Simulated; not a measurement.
Someone proposes this structure and relaxes it. BH3Si, drawn as [B][SiH3].

```xyz
5

B      1.8458     0.0092    -0.0320
Si    -0.0939    -0.0005     0.0016
H     -0.5966    -0.9585    -0.9943
H     -0.5963     1.3448    -0.3151
H     -0.5590    -0.3950     1.3397
```
Charge 0, spin multiplicity 1.

### Question
Where does a relaxation with PBE/def2-TZVP, restricted as run take it?

### Answer
After 5 energy evaluations the energy has fallen by 22.92 kJ/mol and the intended bonds are there. The end point (C3v): minimum.

Final geometry:
```xyz
5

B      2.0223     0.0101    -0.0350
Si    -0.1148    -0.0006     0.0020
H     -0.6487    -0.9741    -1.0095
H     -0.6484     1.3661    -0.3194
H     -0.6105    -0.4015     1.3619
```

Another start of this set ends 267.4 kJ/mol lower at this level (bonds 3 B–H, 1 B–Si, 2 H–Si; Cs). Bonds are judged by distance (1.2 times the sum of covalent radii, 1.32 for bridging hydrogen, 1.5 where pieces are held stiffly; atoms across a flat four-ring of two O, N, S or halogen bridges, and doubly bridged s-block atoms, are not joined).
